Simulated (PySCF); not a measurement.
Al(Cl)2(OH)(NH3) (AlCl₂H₄NO), SMILES N.[OH][Al]([Cl])[Cl] (of its parts, which are bonded in the computed structure), neutral, multiplicity 1.

Coordinates come from a r2SCAN-D4/def2-SVP optimisation. The structure was generated by enumeration; whether it is a known compound was not checked. One conformer was computed; it need not be the lowest.

These are IEF-PCM-M06-2X/def2-SVP in PySCF 2.14.0 values and carry that method's errors.

The values are the electrostatic part of the solvation free energy, E(continuum) − E(gas) at the gas-phase geometry, in a cavity of scaled van der Waals radii (PySCF's table); cavitation and dispersion terms are not included. A continuum can't describe solvent molecules that bind to the metal. In vacuum the orbital gap is 10.25 eV. The dipole moment in vacuum is 5.23 D.

Q: Estimate the values in water (ε = 78.36), benzene (ε = 2.27), acetonitrile (ε = 35.69). (The exact figures need the calculation; the answer reports its results.)

A: 
| solvent | ε | ΔG(elec) (kcal/mol) | dipole (D) | gap (eV) |
|---|---|---|---|---|
| water | 78.36 | -17.0 | 6.11 | 11.18 |
| benzene | 2.27 | -8.1 | 5.66 | 10.81 |
| acetonitrile | 35.69 | -16.6 | 6.09 | 11.16 |
